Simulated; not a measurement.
Reactions of `CN(C)B(O)F`.

Calculated with an electronic-structure code (gas phase, PBE0-D4/def2-TZVP geometries, no zero-point term in ΔE). CCSD(T)/CBS adds triple-zeta CCSD(T) − MP2 to the extrapolated MP2 energy (def2 sets, frozen cores). This one scheme is used for every species. DFT in def2-TZVPP. For Ge outer-core shells are correlated without core-valence functions, which leaves a few kJ/mol of doubt a bond. Scalar relativity is left out up to krypton. Each species was taken in one conformer, which may not be the lowest.

| reaction | r2SCAN-D4 (kcal/mol) | ωB97M-V (kcal/mol) |
| --- | --- | --- |
| `CN(C)B(O)F` + `S[SiH]1CO1` → `CN(C)BF` + `O[Si]1(S)CO1` | -1.4 | -1.9 |
| `CN(C)B(O)F` + NH₃ → `NB(O)F` + `CNC` | 1.6 | 1.6 |
| `CN(C)B(O)F` + `[NH2][GeH3]` → `OB(F)[NH][GeH3]` + `CNC` | -2.2 | -2.7 |
| `CN(C)B(O)F` + H₂O → `OB(O)F` + `CNC` | -6.3 | -6.1 |
| `CN(C)B(O)F` + `C[BH][AlH][F]` → `O[B](F)[AlH][F]` + `CBN(C)C` | -12.7 | -13.1 |

Task: Give the CCSD(T)/CBS values in the same order. (An estimate is asked.)

Result: the program gave: -2.4, 2.2, -2.6, -4.9, -13.1 kcal/mol.

Largest T1 diagnostic: 0.014, for `O[B](F)[AlH][F]`.

Wall times of runs on species here: PBE0-D4/def2-TZVP vibrational analysis (12 runs), 0.8 s to 2.1 min each. They ran on 2 to 4 threads of various AMD EPYC, Arm Neoverse and Intel Xeon processors (where recorded), plus one NVIDIA H100 GPU for 2 of the runs. Some shared hosts and GPUs; development build.
